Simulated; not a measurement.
The same ligand exchange along the group O, S, Se.

Program: an electronic-structure code. Geometries: PBE0-D4/def2-TZVP. ΔE: electronic, gas phase. CCSD(T)/CBS is the MP2 limit (def2-TZVPP, def2-QZVPP) plus CCSD(T) − MP2 in def2-TZVPP, frozen cores. This one scheme is used for every species. Functionals use def2-TZVPP. For Se outer-core shells are correlated without core-valence functions, which leaves a few kJ/mol of doubt a bond. Scalar relativity is left out up to krypton. Each species was taken in one conformer, which may not be the lowest.

| reaction | CCSD(T)/CBS(def2) (kJ/mol) |
| --- | --- |
| `[OH][AlH2]` + `NCN` → `NC[NH][AlH2]` + H₂O | 39 |
| `[AlH2][SH]` + `NCN` → `NC[NH][AlH2]` + H₂S | ? |
| `[AlH2][SeH]` + `NCN` → `NC[NH][AlH2]` + H₂Se | 30 |

(1) Fill in the missing values. (Estimate.)

Largest T1 diagnostic: 0.012, for `[OH][AlH2]`.

Results:

(1) The calculation gave: `[AlH2][SH]` + `NCN` → `NC[NH][AlH2]` + H₂S: +21.4 kJ/mol.

Wall-clock times of runs on species here: PBE0-D4/def2-TZVP vibrational analysis (8 runs), 0.8 s to 3.2 min each. They ran on 2 threads of AMD EPYC 7R13 or Arm Neoverse V1 (where recorded). Some shared hosts; development build.
